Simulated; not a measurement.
Initial-state core-level shifts of the americium ion Am+ when its valence configuration changes from [Rn] 5f7 7s1. All-electron calculation, Dirac Kohn-Sham, PBEsol, spin-unpolarised, spherical densities, point nucleus; open shells fill j = l - 1/2 first. Program: a radial shooting solver on a logarithmic mesh with Libxc functionals. Shifts are changes of the shell-averaged eigenvalues in eV (positive: less bound).

| valence | 1s | 2s | 2p | 6p |
|---|---|---|---|---|
| 5f7 7s0.5 7p0.5 | -0.524 | -0.519 | -0.519 | -0.529 |
| 5f7 6d0.5 7s0.5 | +0.583 | +0.609 | +0.609 | +0.614 |
| 5f6 6d1.5 7s0.5 | -3.403 | -3.596 | -3.577 | -1.656 |
| 5f8 | +4.320 | +4.530 | +4.517 | +3.186 |
| 5f7 6d1 | +1.125 | +1.174 | +1.175 | +1.192 |
| 5f6 6d1 7p1 | -5.114 | -5.330 | -5.311 | -3.343 |
| 5f6.5 6d0.5 7s1 | -1.982 | -2.088 | -2.079 | -1.161 |
| 5f7 7p1 | -1.042 | -1.030 | -1.030 | -1.050 |
| 5f6 6d0.5 7s0.5 7p1 | -5.832 | -6.081 | -6.062 | -4.039 |

Run times: 10 timed runs behind this took 0.3 to 0.35 s of wall time each (median 0.33 s), on one thread of Arm Neoverse N1. The hosts were shared, so the times are rough.
